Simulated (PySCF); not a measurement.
**Finite-field polarisability of C⁺ (carbon, charge +1)**

[He] 2s2 2p1, 2P determinant. Calculation: PySCF 2.14, in aug-cc-pVDZ-DK; scalar relativity by spin-free X2C-1e. Frozen: 1s2. Energy changes in a uniform field (μhartree):

| axis | F (au) | HF | MP2 | CCSD | CCSD(T) |
| --- | --- | --- | --- | --- | --- |
| x | 0.0056 | -100.545 | -91.262 | -88.777 | -88.937 |
| x | 0.0112 | -402.162 | -365.190 | -355.159 | -355.793 |
| y | 0.0057 | -100.224 | -95.502 | -91.291 | -91.339 |
| y | 0.0114 | -400.941 | -382.084 | -365.264 | -365.457 |

By symmetry the remaining axis equals x.

(1) Derive α along x at CCSD(T) from the two fields.

(2) And the mean polarisability at each level?

A double-zeta set is small for polarisabilities.

## Answers

(1) With ΔE = −αF²/2 − γF⁴/24, α = −(16 ΔE(F) − ΔE(2F))/(6F²) = 5.672 bohr³.

(2) The components xx, yy, zz at CCSD(T) are 5.672, 5.622, 5.672, the third axis being equal by symmetry to one of the two computed. Means: HF 6.331, MP2 5.839, CCSD 5.647, CCSD(T) 5.655 bohr³.
